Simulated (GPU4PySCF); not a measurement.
W(Cp)2(H)2 (C₁₀H₁₂W), SMILES [WH2+2].c1cc[cH-]c1.c1cc[cH-]c1 (of its parts, which are bonded in the computed structure), neutral, multiplicity 1. Atoms are numbered in the order given.

```xyz
23

W     -0.0692    -0.1708    -0.2412
C      1.8968    -0.8411     0.7506
C      1.3944    -2.0111     0.1159
C      0.1529    -2.3462     0.6948
C     -0.1543    -1.3944     1.7067
C      0.9384    -0.4644     1.7508
H      2.8495    -0.3783     0.5621
H      1.8661    -2.5336    -0.6978
H     -0.4764    -3.1654     0.3940
H     -1.0086    -1.4187     2.3601
H      1.0488     0.3423     2.4543
C     -1.6716     1.4470     0.0967
C     -1.7247     1.1707    -1.2979
C     -0.4829     1.5059    -1.8764
C      0.3796     2.0008    -0.8589
C     -0.3651     1.9767     0.3681
H     -2.4850     1.3461     0.7935
H     -2.5618     0.7413    -1.8197
H     -0.2194     1.3738    -2.9111
H      1.3729     2.3876    -1.0042
H     -0.0228     2.3484     1.3181
H     -1.3074    -1.1757    -0.8473
H      0.5952    -0.6615    -1.7336
```

Geometry optimised at B3LYP-D3(BJ)/def2-TZVP. The spin state was assumed, not searched. The isomer is the one that the SMILES or the coordinates give; other isomers of the formula were not compared. The def2 effective core potentials stand for the cores of W; spin–orbit coupling is left out.

Two levels are set side by side: PBE-D3(BJ)/def2-TZVP (GPU4PySCF) and B3LYP-D3(BJ)/def2-TZVP (GPU4PySCF). Each level has its own optimised geometry; the coordinates shown are those of the second. Frequencies come from the Hessian of GPU4PySCF at each geometry. Differences are taken from unrounded values.

```csv
quantity,B3LYP-D3(BJ)
mean bond length (Å),1.614
bond W1–C2 (Å),2.302
bond W1–C3 (Å),2.378
bond W1–C4 (Å),2.379
bond W1–C5 (Å),2.302
bond W1–C6 (Å),2.252
bond W1–C12 (Å),2.302
bond W1–C13 (Å),2.378
bond W1–C14 (Å),2.378
bond W1–C15 (Å),2.302
bond W1–C16 (Å),2.252
bond C2–C3 (Å),1.423
bond C2–C6 (Å),1.436
bond C3–C4 (Å),1.410
bond C4–C5 (Å),1.423
bond C5–C6 (Å),1.436
bond C12–C13 (Å),1.423
highest harmonic wavenumber (cm⁻¹),3274
mean harmonic wavenumber (cm⁻¹),1283
zero-point energy (kcal/mol),115.54
```

What does PBE-D3(BJ) give, and how far is it from B3LYP-D3(BJ)? (An estimate is asked for; the answer gives what the named calculation found.)


| quantity | PBE-D3(BJ) | PBE-D3(BJ) minus B3LYP-D3(BJ) |
|---|---|---|
| mean bond length (Å) | 1.614 | 0.000 |
| bond W1–C2 (Å) | 2.282 | -0.019 |
| bond W1–C3 (Å) | 2.358 | -0.021 |
| bond W1–C4 (Å) | 2.358 | -0.021 |
| bond W1–C5 (Å) | 2.282 | -0.019 |
| bond W1–C6 (Å) | 2.235 | -0.016 |
| bond W1–C12 (Å) | 2.282 | -0.020 |
| bond W1–C13 (Å) | 2.358 | -0.021 |
| bond W1–C14 (Å) | 2.358 | -0.021 |
| bond W1–C15 (Å) | 2.282 | -0.020 |
| bond W1–C16 (Å) | 2.235 | -0.017 |
| bond C2–C3 (Å) | 1.432 | 0.009 |
| bond C2–C6 (Å) | 1.445 | 0.010 |
| bond C3–C4 (Å) | 1.419 | 0.008 |
| bond C4–C5 (Å) | 1.432 | 0.009 |
| bond C5–C6 (Å) | 1.445 | 0.010 |
| bond C12–C13 (Å) | 1.432 | 0.009 |
| highest harmonic wavenumber (cm⁻¹) | 3202 | -72 |
| mean harmonic wavenumber (cm⁻¹) | 1247 | -36 |
| zero-point energy (kcal/mol) | 112.31 | -3.24 |
